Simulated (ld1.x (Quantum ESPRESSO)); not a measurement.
## Configuration tests for thorium (Th) (TM)

| Quantity | Value |
| --- | --- |
| Element | thorium |
| Generator | ld1.x (Quantum ESPRESSO) 7.5 |
| Type | norm-conserving Troullier–Martins (Kleinman–Bylander form) |
| Functional | Wu–Cohen |
| Relativity | scalar-relativistic |
| Frozen core | [Xe] 4f14 5d10 6s2 |
| Valence charge | 10 |
| Reference configuration | 5f0 6p6 6d2 7s2 7p0 |
| Partial waves | 6p (bound): rc 3.20 bohr; 6d (bound): rc 4.20 bohr; 5f (bound, empty): rc 1.85 bohr; 7s (bound): rc 3.15 bohr |
| Local potential | the s channel |
| Core correction | Bessel-smoothed model core inside 1.65 bohr |

Energies are relative to the spin-unpolarised reference configuration 5f0 6p6 6d2 7s2 7p0; without spin polarisation the order of configurations can differ from experiment.

| valence configuration | charge | ΔE all-electron (eV) | error AE − PS (meV) |
| --- | --- | --- | --- |
| 5f0 6p6 6d2 7s1 7p0 | +1 | 6.935 | -4.6 |
| 5f0 6p6 6d1 7s0 7p0 | +3 | 37.908 | -34 |
| 5f1 6p6 6d1 7s1 7p0 | +1 | 6.691 | -319 |
| 5f0 6p6 6d2 7s0 7p2 | 0 | 6.804 | -718 |
| 5f0 6p6 6d2 7s1 7p1 | 0 | 3.332 | -312 |

Problem. What are ΔE and the potential's error for 5f1 6p6 6d1 7s2 7p0?

Solution. ΔE = 0.201 eV all-electron; the error (AE − PS) is -239 meV.

Problem. What are ΔE and the potential's error for 5f0 6p6 6d2 7s0 7p0?

Solution. ΔE = 19.109 eV all-electron; the error (AE − PS) is -30 meV.

The run behind this took 4.4 s (wall time) on one thread (processor not recorded).
